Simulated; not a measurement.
Frontier orbitals of C2H6GeS (`S=C[CH2][GeH3]`).

The species carries charge 0 and has multiplicity 1. Correlated methods include outer-core shells of Ge, which these sets cover unevenly. Scalar relativity is left out up to krypton. Geometry: relaxed with PBE0-D4/def2-TZVP. It is one conformer, not always the lowest. Basis def2-TZVPP, the Gaussian-basis code of the program.

Orbital energies of one run (eV). Highest occupied ones, from the top: -5.84, -7.52, -9.26, -9.37, -9.73, -10.21, -11.33, -12.65, -14.78, -15.53, -19.28, -22.36, -32.20, -32.21. Empty: -2.53, 0.42, 0.98, 1.32, 1.53, 1.93.

Task: Which functional gave them?
A. LC-ωPBE
B. r2SCAN0
C. r2SCAN
D. r2SCANh

Result: D. HOMO energies: r2SCANh -5.84, r2SCAN0 -6.53, LC-ωPBE -9.13, r2SCAN -5.38 eV.

LC-ωPBE has ω = 0.4 bohr⁻¹.

Wall-clock times of runs on this molecule (10 atoms): LC-wPBE/def2-TZVPP single point, 2 s; PBE0-D4/def2-TZVP vibrational analysis, 2 min. They ran on 4 threads (processor not recorded). The program was a development build.
